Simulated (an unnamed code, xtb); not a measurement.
System: CsO, net charge 0, doublet state. SMILES: [O][Cs]

Atoms: Cs1, O2. Bonds: Cs1-O2.

Optimised bond lengths (Å) and angles (degrees) at several levels: GFN1-xTB with xtb; r2SCAN/def2-TZVP with the unnamed code; PBE0/def2-TZVP with the unnamed code; wB97X-V/def2-TZVP with the unnamed code; MP2/def2-TZVP with the unnamed code. The MP2 run kept O 1s and the Cs 5s and 5p semicore shells frozen; leaving Cs 5s and 5p uncorrelated tends to lengthen bonds to caesium, so its longer bond should not be put down to MP2 alone.

```csv
coordinate,GFN1-xTB,r2SCAN/def2-TZVP,PBE0/def2-TZVP,wB97X-V/def2-TZVP,MP2/def2-TZVP
Cs1-O2,2.371,2.359,2.347,2.380,2.477
```
